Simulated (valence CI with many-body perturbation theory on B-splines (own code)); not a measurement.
Mc11+: input, log and results

Computed by valence CI with perturbative core correlation (CI+MBPT): four valence electrons over a frozen Dirac-Fock core [Rn] 5f14, radial functions for each j: 7 s, 7 p, 8 d, 6 f, 4 g, 1 h, with the one-electron correlation potential Σ1 (screened to all orders), the two-electron term Σ2, the three-electron term Σ3, Breit, model QED; selected single and double excitations, second order for the rest, scaled by the run's own slope (own B-spline code, finite nucleus).

Command, and the settings that its task file holds:

```sh
python run_cv.py task.json out
```

```
atom Mc  Z=115  mass_number=290  rms_radius_fm=6.1036
core [Rn] 5f14
valence 6d4
avg = 1
basis = M
beyond = 1
breit = 1
cap = 32000
capref = 2200
cscale = 1
de = 0.0
dress = 0
eps = 2e-08
extrap = 1
h = 0.27
hh = 1
l2 = 3
lcore = 6
maxit = 60
n2 = 5
natural = 1
nlev = 190
nno = [4, 4, 5, 4, 3, 1]
nroot = 40
nsp = [3, 3, 3, 2, 1, 0]
pt2 = 1
qed = 1
rpa = 1
s1 = 1
s2 = 1
s3 = 1
screen = 1
tol = 2e-05
whole = 1
```

Problem. Roughly how long does this run take on one core of Intel(R) Xeon(R) Processor @ 2.30GHz, and how much memory?

Solution. 12 min on 1 thread of Intel(R) Xeon(R) Processor @ 2.30GHz (shared host), peak memory 1.4 GiB.

Log. The first blocks belong to the next ion, which gives the ionisation energy. Fields: 2J, parity (1 odd), roots, reference size, generating configurations, candidates as configurations/state functions, variational space P, stored matrix elements, Davidson steps; e2 is the range of second-order energies in hartree. The first line gives the box (bohr), its intervals, the orbitals and the steps of their self-consistent field. Window is the range of levels sought, series limit the energy at which the first omitted orbital would enter, core excitation an estimate of the first excitation out of the core, left out the lowest levels not solved, and shifts from estimates the range by which levels moved from their first estimate, all in cm⁻¹.

```
rmax 12.1 intervals 61 orbitals 59 references ['6d4', '6d3 7s', '6d2 7s2', '6d3 7p', '6d3 6f'] scf 6 t 3.3
2J=3 par=0 roots 2 ref 41 generators 7 cand 3092/6938 P 898/2201 nnz 0 it 5
2J=3 par=0 roots 2 ref 41 generators 15 cand 5017/12167 P 1427/3517 nnz 2.7e+06 it 5
   second order: generators 33 cand 9565/22796 e2 -0.00002 -0.00001
reference levels 1788, estimated 923, window 588572 1/cm; series limit 935704, core excitation 447876
2J=0 par=0 roots 10 ref 58 generators 23 cand 17070/35830 P 3460/6399 nnz 3.9e+06 it 7
2J=0 par=0 roots 10 ref 58 generators 75 cand 30087/69221 P 7232/14512 nnz 1.2e+07 it 8
   second order: generators 161 cand 57911/140856 e2 -0.00009 -0.00002
2J=2 par=0 roots 13 ref 136 generators 22 cand 17184/100733 P 1408/6398 nnz 5.3e+06 it 5
2J=2 par=0 roots 13 ref 136 generators 83 cand 36927/214906 P 5701/27134 nnz 5.9e+07 it 7
   second order: generators 165 cand 60953/379613 e2 -0.00014 -0.00003
2J=8 par=0 roots 16 ref 190 generators 24 cand 18387/177061 P 1199/7894 nnz 9.2e+06 it 10
2J=8 par=0 roots 16 ref 190 generators 86 cand 37223/383785 P 4879/31994 nnz 1.1e+08 it 8
   second order: generators 179 cand 62956/705120 e2 -0.00049 -0.00007
2J=4 par=0 roots 22 ref 203 generators 32 cand 20596/171405 P 1379/8102 nnz 8.8e+06 it 8
2J=4 par=0 roots 22 ref 203 generators 112 cand 39819/328069 P 5477/32000 nnz 9.4e+07 it 8
   second order: generators 220 cand 68717/618129 e2 -0.00045 -0.00007
2J=6 par=0 roots 16 ref 206 generators 17 cand 15922/153474 P 1099/8118 nnz 9.7e+06 it 8
2J=6 par=0 roots 16 ref 206 generators 78 cand 38620/367251 P 4510/31982 nnz 1.1e+08 it 8
   second order: generators 166 cand 65846/687413 e2 -0.00036 -0.00007
2J=10 par=0 roots 7 ref 138 generators 13 cand 10310/100860 P 1003/6398 nnz 6.1e+06 it 8
2J=10 par=0 roots 7 ref 138 generators 47 cand 28340/277130 P 4283/29447 nnz 9e+07 it 8
   second order: generators 102 cand 48960/537915 e2 -0.00019 -0.00007
2J=12 par=0 roots 4 ref 91 generators 11 cand 11619/100729 P 1156/6388 nnz 6.5e+06 it 6
2J=12 par=0 roots 4 ref 91 generators 29 cand 23100/220647 P 3718/23792 nnz 6.1e+07 it 7
   second order: generators 69 cand 43003/430166 e2 -0.00022 -0.00006
2J=4 par=1 roots 40 ref 140 generators 34 cand 17338/140472 P 1204/8023 nnz 8.5e+06 it 12
2J=4 par=1 roots 40 ref 140 generators 114 cand 47139/416343 P 4544/31998 nnz 8.4e+07 it 12
   second order: generators 232 cand 74685/679664 e2 -0.00111 -0.00021
2J=2 par=1 roots 28 ref 103 generators 28 cand 13600/76060 P 1619/7780 nnz 6.7e+06 it 11
...
2J=12 par=1 roots 11 ref 45 generators 54 cand 35955/337630 P 4427/31998 nnz 9.5e+07 it 9
   second order: generators 121 cand 50937/485638 e2 -0.00033 -0.00017
2J=14 par=1 roots 5 ref 20 generators 11 cand 8619/58645 P 1299/6392 nnz 5.8e+06 it 5
2J=14 par=1 roots 5 ref 20 generators 38 cand 26788/218042 P 4840/30700 nnz 9.3e+07 it 7
   second order: generators 93 cand 38124/312115 e2 -0.00013 -0.00007
2J=16 par=1 roots 2 ref 7 generators 6 cand 4670/29735 P 1318/6400 nnz 7.2e+06 it 4
2J=16 par=1 roots 2 ref 7 generators 18 cand 14929/107117 P 2537/13871 nnz 3e+07 it 5
   second order: generators 43 cand 26129/195139 e2 -0.00008 -0.00008
left out: unestimated 759067, estimated 623970, shifts from estimates -63 to 82
operators 34.5
```

The Davidson iterations converged.

No measured levels were compared; by estimate terms of the open shell hold to 2 to 4 % of their energy, and close levels can change places. Excitations out of the core, of the other parity, are not computed and may begin above about 44.4 eV (a cautious bound); beyond it only levels of the ground parity were kept, without lifetimes. The start configuration was taken from a lighter ion of the sequence.

```
Valence energy                            : -30.99687 hartree
Ionisation energy                         : 182.95 eV
Reference configurations for the orbitals : 6d4, 6d3 7s, 6d2 7s2, 6d3 7p, 6d3 6f
Radial orbitals                           : 59
Box radius                                : 12.14 bohr
Largest variational space                 : 32000
Lowest levels                             : (6d3/2^4) J=0 0.0, (6d3/2^3 6d5/2) J=1 43597, (6d3/2^3 6d5/2) J=4 58383, (6d3/2^3 6d5/2) J=2 58397, (6d3/2^3 6d5/2) J=3 62786, (6d3/2^2 6d5/2^2) J=0 [a] 97950, (6d3/2^2 6d5/2^2) J=2 [a] 98795, (6d3/2^2 6d5/2^2) J=4 [a] 101660, (6d3/2^2 6d5/2^2) J=3 [a] 102770, (6d3/2^2 6d5/2^2) J=5 108590, (6d3/2^2 6d5/2^2) J=1 110600, (6d3/2^2 6d5/2^2) J=6 112900, (6d3/2^2 6d5/2^2) J=3 [b] 116120, (6d3/2^2 6d5/2^2) J=2 [b] 116940 cm⁻¹
```

Levels are named by their leading jj configuration (3d3/2^4 stands for four electrons in 3d with j = 3/2), which in mixed levels can hold well under half, so a name can repeat and another be missing. Letters in brackets count levels of one name in rising energy.
